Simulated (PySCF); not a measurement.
Species: C5H7NOSi.
Z-matrix (Å and degrees, GFN2-xTB geometry), rows numbered from 1:
```
O 
Si  1  1.6202
C   2  1.8951  1  106.56
C   3  1.3908  2  124.83  1   179.74
C   4  1.3838  3  119.50  2   179.96
C   5  1.3864  4  118.66  3     0.05
C   6  1.3860  5  118.00  4    -0.08
N   7  1.3204  6  123.34  5     0.03
H   1  0.9581  2  116.63  3     0.12
H   2  1.4629  1  109.27  3   118.76
H   2  1.4627  1  109.23  3  -118.74
H   4  1.0795  3  119.47  2    -0.03
H   5  1.0812  4  120.80  3  -179.98
H   6  1.0791  5  121.29  4   179.89
H   7  1.0837  6  121.08  5  -179.89
```

Computed at PBE0/pcSseg-1 (PySCF, non-relativistic), with Q(17O) = −0.0256 b, Q(14N) = 0.02044 b: O1, 17O (I = 5/2): χzz = -8.741 MHz, η = 0.530; N8, 14N (I = 1): χzz = -5.338 MHz, η = 0.371.

(1) Where would the pure quadrupole (NQR) lines of 17O at O1 fall for the rigid, isolated species?

(2) Find the zero-field quadrupole resonance frequencies of 14N at N8.

## Answers

(1) From the eigenvalues of H = χ/[4I(2I − 1)] × [3Iz² − I(I + 1) + η(Ix² − Iy²)], steps between neighbouring levels, labelled as for η = 0: ±1/2↔±3/2 1.663 MHz, ±3/2↔±5/2 2.498 MHz (silanol oxygen).

(2) From ν± = (3/4)|χ|(1 ± η/3) and ν0 = |χ|η/2: ν+ 4.499 MHz, ν− 3.508 MHz, ν0 0.991 MHz (pyridine-type nitrogen).

In a crystal, neighbours and librations shift these lines. GFN2-xTB bond lengths can be off by several hundredths of an ångström, more for odd bonds, and the gradients follow them. A larger basis could move these couplings by a tenth or more.

The run behind these numbers computed NMR shieldings as well. On an Arm Neoverse N1 with one thread, shared host with 64 logical CPUs at a one-minute load of 61, this took 56 s (with the writing of density and orbital grids) and 0.80 GiB of memory at its peak.

One conformer stands for the species.
